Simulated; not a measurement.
Fe(C5H4CH2OH)2 (C₁₂H₁₄FeO₂). Charge 0, multiplicity 1. Geometry PBE-D4/def2-SVP.

```xyz
29

C     1.994   -0.308   -0.021
C     2.924   -0.600    1.120
C     1.414   -1.282   -0.915
C     0.656   -0.583   -1.916
C     0.768    0.828   -1.656
C     1.601    1.000   -0.496
C    -1.980    0.381    0.044
C    -2.836    1.091   -0.965
C    -1.830   -1.050    0.174
C    -0.995   -1.316    1.312
C    -0.630   -0.054    1.903
C    -1.245    0.990    1.130
Fe   -0.024   -0.137   -0.043
O     4.245   -0.895    0.683
O    -4.220    1.026   -0.645
H     2.898    0.253    1.843
H     2.578   -1.498    1.672
H     4.518   -0.161    0.102
H     1.522   -2.371   -0.825
H     0.073   -1.045   -2.723
H     0.288    1.630   -2.232
H     1.863    1.956   -0.024
H    -2.475    2.144   -1.076
H    -2.730    0.609   -1.959
H    -4.311    1.343    0.273
H    -2.266   -1.798   -0.501
H    -0.671   -2.306    1.658
H     0.018    0.084    2.778
H    -1.144    2.070    1.306
```

Single mean-field runs in def2-TZVP are fitted with def2-universal-jkfit. The restricted singlet is unstable towards broken spin symmetry in Hartree–Fock (as tested in another run); at HF/STO-3G, PBE-D4/def2-SVP, PBE-D4/def2-TZVP, PBE0-D4/def2-SVP and others this wasn't settled.

(1) Estimate the orbital energies around the gap (eV) with HF/STO-3G, PBE-D4/def2-SVP, PBE-D4/def2-TZVP, PBE0-D4/def2-SVP, ωB97X-V/def2-TZVP.

Answers

(1) 
```tsv
orbital	HF/STO-3G	PBE-D4/def2-SVP	PBE-D4/def2-TZVP	PBE0-D4/def2-SVP	ωB97X-V/def2-TZVP
HOMO−9	-11.04	-7.64	-7.92	-9.31	-11.98
HOMO−8	-9.60	-6.77	-6.84	-7.84	-10.59
HOMO−7	-9.60	-6.73	-6.80	-7.83	-10.57
HOMO−6	-9.04	-6.31	-6.46	-7.79	-10.13
HOMO−5	-8.68	-6.28	-6.43	-7.73	-10.07
HOMO−4	-7.88	-5.97	-6.29	-7.35	-9.60
HOMO−3	-7.52	-5.83	-6.09	-7.15	-9.51
HOMO−2	-7.34	-4.56	-4.70	-6.89	-9.40
HOMO−1	-4.83	-4.50	-4.61	-6.15	-8.69
HOMO	-4.64	-4.47	-4.58	-6.13	-8.67
LUMO	8.36	-1.46	-1.59	-0.03	2.10
LUMO+1	8.78	-1.46	-1.58	-0.01	2.11
LUMO+2	8.88	0.18	-0.11	0.97	2.28
LUMO+3	9.18	0.22	-0.05	1.18	2.89
LUMO+4	13.49	0.51	0.28	1.53	3.23
LUMO+5	14.90	0.61	0.39	1.58	3.36
```

Run times: 5 timed runs behind this (inputs of 29 atoms) took 1.4 to 4.5 s of wall time each (median 2.5 s), on one NVIDIA H100 GPU, with 2 threads of AMD EPYC 7R13. For example: PBE-D4/def2-SVP single point, 2.2 s; PBE0-D4/def2-SVP single point, 2.5 s; PBE-D4/def2-TZVP single point, 3.1 s; wB97X-V/def2-TZVP single point, 4.5 s. Launch command: `dft run in.yaml --threads 2 --pin off --events-out ev --progress --plain --max-ram 32768MiB --backend cuda --devices 0, --max-vram 18GiB`. This isn't a like-for-like benchmark. The hosts and some GPUs were shared, so the times are rough. The program was a development build.
